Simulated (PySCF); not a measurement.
Isomers of C6H6F4O.

All values: PBE0/pcSseg-1 (PySCF) at GFN2-xTB geometries, gas phase, one conformer each.

Question: Rank by the lowest IAO charge on any atom, highest value first.
A. `[CH3:1][CH2:2]/[CH:3]=[C:4](/[C:5](=[O:6])[F:7])[C:8]([F:9])([F:10])[F:11]` with C1–C2–C3–C4 173°, C3–C4–C5–O6 -7°
B. `[F:1][C:2]([F:3])([F:4])[CH2:5][O:6][C@@:7]1([F:8])[C@@H:9]2[CH2:10][C@H:11]12` with C2–C5–O6–C7 -72°, C5–O6–C7–F8 -56°
C. `[F:1][C:2]1=[CH:3][CH2:4][O:5][C@H:6]1[CH2:7][C:8]([F:9])([F:10])[F:11]` with O5–C6–C7–C8 -63°
D. `[F:1][C@@H:2]1[CH2:3][CH2:4][C:5]([C:6]([F:7])([F:8])[F:9])=[CH:10][O:11]1` with F1–C2–C3–C4 -62°, C2–C3–C4–C5 -47°, C3–C4–C5–C6 -159°, C5–C10–O11–C2 8°
E. `[CH3:1][C@@:2]1([F:3])[CH2:4][O:5][C@@H:6]1[C:7]([F:8])=[C:9]([F:10])[F:11]` with O5–C6–C7–F8 142°

Answer: D (-0.327 e), B (-0.359 e), C (-0.397 e), A (-0.420 e), E (-0.441 e).

Question: Rank by HOMO energy, highest first.
A. `[CH3:1][CH2:2]/[C:3](=[CH:4]/[C:5]([F:6])([F:7])[F:8])[C:9](=[O:10])[F:11]` with C1–C2–C3–C4 115°, C2–C3–C9–O10 142°
B. `[CH3:1]/[C:2]([C:3](=[O:4])[F:5])=[C:6](\[CH3:7])[C:8]([F:9])([F:10])[F:11]` with C1–C2–C3–O4 37°
C. `[F:1][C@@H:2]1[CH2:3][CH2:4][C:5]([C:6]([F:7])([F:8])[F:9])=[CH:10][O:11]1` with F1–C2–C3–C4 -62°, C2–C3–C4–C5 -47°, C3–C4–C5–C6 -159°, C5–C10–O11–C2 8°
D. `[F:1][C:2]1=[CH:3][CH2:4][O:5][C@H:6]1[CH2:7][C:8]([F:9])([F:10])[F:11]` with O5–C6–C7–C8 -63°
E. `[F:1][C:2]([F:3])([F:4])[CH2:5][O:6][C@@:7]1([F:8])[C@@H:9]2[CH2:10][C@H:11]12` with C2–C5–O6–C7 -72°, C5–O6–C7–F8 -56°
F. `[CH3:1][C@@:2]1([C:3](=[O:4])[F:5])[CH2:6][C@H:7]1[C:8]([F:9])([F:10])[F:11]` with C1–C2–C3–O4 -176°

Answer: D (-7.38 eV), C (-7.56 eV), E (-8.10 eV), B (-8.40 eV), A (-8.87 eV), F (-9.26 eV).

Question: Rank by LUMO energy, highest first.
A. `[CH3:1][C@@:2]1([C:3](=[O:4])[F:5])[CH2:6][C@H:7]1[C:8]([F:9])([F:10])[F:11]` with C1–C2–C3–O4 -176°
B. `[CH3:1][CH2:2]/[CH:3]=[C:4](/[C:5](=[O:6])[F:7])[C:8]([F:9])([F:10])[F:11]` with C1–C2–C3–C4 173°, C3–C4–C5–O6 -7°
C. `[CH3:1]/[C:2]([C:3](=[O:4])[F:5])=[C:6](\[CH3:7])[C:8]([F:9])([F:10])[F:11]` with C1–C2–C3–O4 37°
D. `[F:1][C:2]([F:3])([F:4])[CH2:5][O:6][C@@:7]1([F:8])[C@@H:9]2[CH2:10][C@H:11]12` with C2–C5–O6–C7 -72°, C5–O6–C7–F8 -56°
E. `[F:1][C:2]1=[CH:3][CH2:4][O:5][C@H:6]1[CH2:7][C:8]([F:9])([F:10])[F:11]` with O5–C6–C7–C8 -63°
F. `[CH3:1][C@@:2]1([F:3])[CH2:4][O:5][C@@H:6]1[C:7]([F:8])=[C:9]([F:10])[F:11]` with O5–C6–C7–F8 142°

Answer: D (1.66 eV), E (0.08 eV), F (-0.07 eV), A (-0.88 eV), C (-2.12 eV), B (-2.42 eV).

All values together:

```
                             SMILES  μ (D)  HOMO (eV)  LUMO (eV)  lowest IAO charge (e)  highest IAO charge (e)  lowest Hirshfeld charge (e)  highest Hirshfeld charge (e)
             FC1=CCO[C@H]1CC(F)(F)F   3.19      -7.38       0.08             -0.397 (O)              +0.812 (C)                   -0.145 (O)                    +0.261 (C)
FC(F)(F)CO[C@@]1(F)[C@@H]2C[C@@H]21   1.10      -8.10       1.66             -0.359 (O)              +0.792 (C)                   -0.131 (O)                    +0.257 (C)
            FC(F)=C(F)[C@]1(F)CCOC1   1.44      -7.40       0.36             -0.391 (O)              +0.513 (C)                   -0.150 (O)                    +0.144 (C)
          C/C(C(=O)F)=C(\C)C(F)(F)F   4.62      -8.40      -2.12             -0.430 (C)              +0.797 (C)                   -0.211 (O)                    +0.256 (C)
      C[C@@]1(F)CO[C@@H]1C(F)=C(F)F   3.13      -7.30      -0.07             -0.441 (C)              +0.526 (C)                   -0.165 (O)                    +0.151 (C)
     C[C@@]1(C(=O)F)C[C@H]1C(F)(F)F   2.06      -9.26      -0.88             -0.427 (C)              +0.807 (C)                   -0.221 (O)                    +0.267 (C)
            CC/C=C(/C(=O)F)C(F)(F)F   4.19      -8.88      -2.42             -0.420 (C)              +0.802 (C)                   -0.222 (O)                    +0.254 (C)
          F[C@@H]1CCC(C(F)(F)F)=CO1   3.00      -7.56      -0.24             -0.327 (F)              +0.805 (C)                   -0.114 (F)                    +0.255 (C)
            CC/C(=C/C(F)(F)F)C(=O)F   4.57      -8.87      -2.38             -0.419 (C)              +0.804 (C)                   -0.205 (O)                    +0.258 (C)
```

Conformers: `[F:1][C:2]1=[CH:3][CH2:4][O:5][C@H:6]1[CH2:7][C:8]([F:9])([F:10])[F:11]` with O5–C6–C7–C8 -63°; `[F:1][C:2]([F:3])([F:4])[CH2:5][O:6][C@@:7]1([F:8])[C@@H:9]2[CH2:10][C@H:11]12` with C2–C5–O6–C7 -72°, C5–O6–C7–F8 -56°; `[F:1][C:2]([F:3])=[C:4]([F:5])[C@:6]1([F:7])[CH2:8][CH2:9][O:10][CH2:11]1` with C2–C4–C6–F7 0°, C4–C6–C8–C9 -141°, C6–C8–C9–O10 36°, C8–C9–O10–C11 -41°, C9–O10–C11–C6 28°; `[CH3:1]/[C:2]([C:3](=[O:4])[F:5])=[C:6](\[CH3:7])[C:8]([F:9])([F:10])[F:11]` with C1–C2–C3–O4 37°; `[CH3:1][C@@:2]1([F:3])[CH2:4][O:5][C@@H:6]1[C:7]([F:8])=[C:9]([F:10])[F:11]` with O5–C6–C7–F8 142°; `[CH3:1][C@@:2]1([C:3](=[O:4])[F:5])[CH2:6][C@H:7]1[C:8]([F:9])([F:10])[F:11]` with C1–C2–C3–O4 -176°; `[CH3:1][CH2:2]/[CH:3]=[C:4](/[C:5](=[O:6])[F:7])[C:8]([F:9])([F:10])[F:11]` with C1–C2–C3–C4 173°, C3–C4–C5–O6 -7°; `[F:1][C@@H:2]1[CH2:3][CH2:4][C:5]([C:6]([F:7])([F:8])[F:9])=[CH:10][O:11]1` with F1–C2–C3–C4 -62°, C2–C3–C4–C5 -47°, C3–C4–C5–C6 -159°, C5–C10–O11–C2 8°; `[CH3:1][CH2:2]/[C:3](=[CH:4]/[C:5]([F:6])([F:7])[F:8])[C:9](=[O:10])[F:11]` with C1–C2–C3–C4 115°, C2–C3–C9–O10 142°.

Run times: 9 timed runs behind this (PBE0/pcSseg-1 NMR shielding; inputs of 17 atoms) needed 39 s to 2.3 min of wall time each (median 71 s), on one thread of Arm Neoverse N1 or Arm Neoverse V1 (where recorded). Some hosts were shared, so the times are rough.
